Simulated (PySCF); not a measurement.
Cartesian coordinates in Å; atom numbers follow the order of the lines, from 1:
```xyz
14

C    -2.086    0.991   -1.079
C    -1.435    0.037   -0.432
C    -0.252    0.247    0.446
C     0.993   -0.357   -0.178
S     2.420   -0.352    1.147
O     1.713   -0.961    2.312
O     3.395   -1.285    0.512
H    -1.819    2.030   -0.968
H    -2.907    0.782   -1.749
H    -1.726   -0.998   -0.574
H    -0.389   -0.250    1.412
H    -0.092    1.314    0.626
H     1.339    0.203   -1.048
H     0.846   -1.402   -0.449
```

Total charge -1.

Geometry: GFN2-xTB; GIAO shifts from PySCF 2.14, gas phase, non-relativistic, averaged over equivalent atoms.

At PBE/pcSseg-1 (161 basis functions, 60 s wall time on 1 thread of an Intel Xeon, shared host):
| atoms | δ (ppm) |
| --- | --- |
| C2 | 155.3 |
| C1 | 102.2 |
| C4 | 75.5 |
| C3 | 43.1 |
| O7 | 253.1 |
| O6 | 247.4 |
| H10 | 6.26 |
| H8 | 4.48 |
| H9 | 4.27 |
| H11 | 2.76 |
| H13 | 1.62 |
| H12 | 1.52 |
| H14 | 0.27 |

δ = σ(ref) − σ, references computed at the same level: TMS for ¹³C (σ = 182.62 ppm), ¹H (σ = 31.64 ppm); ¹⁷O (σ = 336.32 ppm) against H2O.

Estimate the result of repeating the calculation with PBE0/pcSseg-1.

Results:


```csv
atoms,δ at PBE0/pcSseg-1,change
C2,159.5,+4.2
C1,107.3,+5.1
C4,73.3,-2.2
C3,39.6,-3.5
O7,222.3,-30.8
O6,217.1,-30.3
H10,6.36,+0.10
H8,4.67,+0.19
H9,4.43,+0.16
H11,2.78,+0.02
H13,1.57,-0.05
H12,1.53,+0.01
H14,0.52,+0.25
```

Scale: ¹³C (σ = 186.93 ppm), ¹H (σ = 31.72 ppm) vs TMS; H2O for ¹⁷O (σ = 336.08 ppm) (reference shieldings calculated alike).

The largest change is at O7 (oxygen of an anionic S–O group). Cost: 161 basis functions, 30 s wall time on 1 thread of an Intel Xeon, shared host. The order of the carbon signals is the same at both levels.

Unscaled 17O shifts of doubly bonded oxygen tend to come out too high, by tens of ppm or more. Experimental scales use liquid or dissolved standards, which lie at an offset from isolated H2O (liquid H2O: subtract about 36 ppm).
